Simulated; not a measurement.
`[F][Ge]1([F])[CH2][O]1` + H₂ → `[F][GeH]1[CH2][O]1` + H–F  (hydrogenolysis of a Ge–F bond)

Calculated with an electronic-structure code (gas phase, PBE0-D4/def2-TZVP geometries, no zero-point term in ΔE). CCSD(T)/CBS adds triple-zeta CCSD(T) − MP2 to the extrapolated MP2 energy (def2 sets, frozen cores). This one scheme is used for every species. DFT in def2-TZVPP. For Ge outer-core shells are correlated without core-valence functions, which leaves a few kJ/mol of doubt a bond. Scalar relativity is left out up to krypton.

| level | ΔE (kJ/mol) |
| --- | --- |
| B97M-V | 24.3 |
| r2SCAN0-D4 | 18.7 |
| CCSD(T)/def2-SVP | 22.9 |
| MP2/CBS(def2) | 15.7 |

(1) What does CCSD(T)/CBS give? (Estimate.)

Largest T1 diagnostic among the species: 0.014.

Answers

(1) Computed: +13.4 kJ/mol. The listed levels differ from it by 10.9, 5.3, 9.5, 2.3 kJ/mol.

From PBE to PBE0 (25 % exact exchange), in def2-TZVPP and without D4, ΔE moves by −4.0 kJ/mol. Leaving LDA and LC-ωPBE aside and taking each functional with its dispersion term where it has one, the values, not all of them listed here, spread over 13.2 kJ/mol, from HSE06-D4 to r2SCAN-D4. LDA lies −7.5 kJ/mol from PBE without D4. At CCSD(T), def2-SVP lies +9.5 kJ/mol from the extrapolated value and def2-TZVPP +5.8 kJ/mol.

CCSD(T)/CBS has its own doubt, a few kJ/mol and more with outer-core shells, so smaller differences from it don't rank the levels.

Wall-clock times of runs on species here (2 to 7 atoms): PBE0-D4/def2-TZVPP single point (4 runs), 0.05 to 3.1 s each; LC-wPBE/def2-TZVPP single point (2 runs), 2.4 to 2.6 s each; B97M-V/def2-TZVPP single point (4 runs), 0.15 to 9.5 s each; PBE0-D4/def2-TZVP vibrational analysis (4 runs), 0.15 s to 1.8 min each. They ran on 2 to 4 threads of Arm Neoverse V1 (where recorded). Some hosts were shared, and the program was a development build.
